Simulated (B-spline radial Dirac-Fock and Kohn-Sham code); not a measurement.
**Magnetic form factor of the 4f shell of Ac³²⁺**

System: the Ac³²⁺ ion, configuration [Kr] 4d10 4f11.

Input of the calculation (task.json; shells as n, l, electrons):

```json
{"items": [{
  "Z": 89,
  "q": 32,
  "cfg": [[1, 0, 2], [2, 0, 2], [2, 1, 6], [3, 0, 2], [3, 1, 6], [3, 2, 10], [4, 0, 2], [4, 1, 6], [4, 2, 10], [4, 3, 11]],
  "A": 227,
  "rrms": 5.6697,
  "do": ["scatter"],
  "s": [0.0, 0.08, 0.1, 0.12, 0.15, 0.19, 0.23, 0.28, 0.34, 0.42, 0.51, 0.63, 0.77, 0.94, 1.15, 1.4, 1.72, 2.1, 2.57, 3.15, 3.85, 4.72, 5.77],
  "pz": [0, 0.1, 0.2, 0.3, 0.4, 0.5, 0.6, 0.8, 1.0, 1.2, 1.4, 1.6, 1.8, 2.0, 2.5, 3.0, 4.0, 5.0, 7.0, 10.0, 15.0, 20.0, 30.0, 40.0, 60.0, 100.0],
  "hv_scatter": [2000, 5000, 8047.8, 10000, 17479.3, 20000, 30000, 1000000]
}]}
```

Command: `python xray_run.py task.json out`

Calculated with a radial finite-basis atomic code, using configuration-average Dirac-Fock orbitals. ⟨j_K⟩ is the integral of the 4f radial density with the spherical Bessel function j_K(4πsr), s = sin θ/λ.

Hund's rules give S = 3/2, L = 6, J = 15/2 for 4f11, so g = 1.200, and the dipole approximation is F = ⟨j0⟩ + C₂⟨j2⟩ with C₂ = (2 − g)/g = 0.667.

```tsv
s (Å⁻¹)	⟨j0⟩	⟨j2⟩	⟨j4⟩	⟨j6⟩	F (dipole)
0	1.0000	0.0000	0.0000	0.0000	1.0000
0.08	0.9934	0.0026	0.0000	0.0000	0.9952
0.1	0.9898	0.0041	0.0000	0.0000	0.9925
0.12	0.9853	0.0059	0.0000	0.0000	0.9892
0.15	0.9771	0.0091	0.0000	0.0000	0.9832
0.19	0.9635	0.0145	0.0001	0.0000	0.9732
0.23	0.9470	0.0210	0.0002	0.0000	0.9609
0.28	0.9224	0.0305	0.0004	0.0000	0.9427
0.34	0.8877	0.0438	0.0008	0.0000	0.9169
0.42	0.8337	0.0640	0.0018	0.0000	0.8764
0.51	0.7646	0.0889	0.0038	0.0001	0.8239
0.63	0.6635	0.1232	0.0080	0.0003	0.7456
0.77	0.5406	0.1607	0.0158	0.0010	0.6478
0.94	0.3969	0.1972	0.0291	0.0027	0.5283
1.15	0.2437	0.2225	0.0498	0.0069	0.3920
1.4	0.1094	0.2237	0.0758	0.0154	0.2586
```

Radial moments of the shell: ⟨r²⟩ = 0.1397, ⟨r⁴⟩ = 0.03237, ⟨r⁶⟩ = 0.01131 in powers of bohr.
